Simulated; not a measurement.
Ideal-gas functions of C2H2ClSi, SMILES `[C]#C[SiH2]Cl` radical at 400 K and 1 bar, from a frequency run at PBE0-D4/def2-TZVP.

Molar mass 89.58 g/mol, point group Cs (symmetry number 1), electronic degeneracy 2, moments of inertia 41.993, 201.862, 237.826 u Å². Harmonic wavenumbers (cm⁻¹, unscaled): 112, 169, 280, 549, 591, 655, 710, 860, 944, 2165, 2265, 2273.

Use S(trans) = R[1.5 ln M + 2.5 ln T − 1.1517]; rotational temperatures θ = 24.2544 K / I; S(rot) = R[ln(√π/σ · √(T³/θAθBθC)) + 1.5]; for each mode x = 1.438777 ν̃/T, S = R[x/(eˣ − 1) − ln(1 − e⁻ˣ)] and H = RT x/(eˣ − 1); 1 cm⁻¹ = 0.0119627 kJ/mol; R = 8.31446 J/(mol·K).

Q: By hand: the entropy, in J/(mol·K).

A: Translation 171.0. Rotation: θ = 0.5776, 0.1202, 0.102 K, giving 112.5. Vibration, mode by mode: 15.93, 12.58, 8.60, 3.89, 3.45, 2.88, 2.46, 1.61, 1.26, 0.03, 0.02, 0.02, in all 52.7. Electronic 5.8. Sum 342.0 J/(mol·K).

Q: By hand: H − E and G − E in kJ/mol, counted from the electronic energy.

A: Zero-point energy ½ × 11573 × 0.0119627 = 69.2; thermal vibration 11.5; translation, rotation and pV give 4 RT = 13.3. H − E = 94.0 kJ/mol, and G − E = 94.0 − 400 × 342.0/1000 = -42.8 kJ/mol.

Vibration gives 15 % of the entropy, 15.9 J/(mol·K) of it from the mode under 150 cm⁻¹: soft modes count most, and the harmonic formula is weakest for them.

Wall-clock times of runs on this molecule (6 atoms): PBE0-D4/def2-TZVP relaxation, 41 s; PBE0-D4/def2-TZVP vibrational analysis, 99 s. They ran on 2 threads (processor not recorded). The program was a development build.
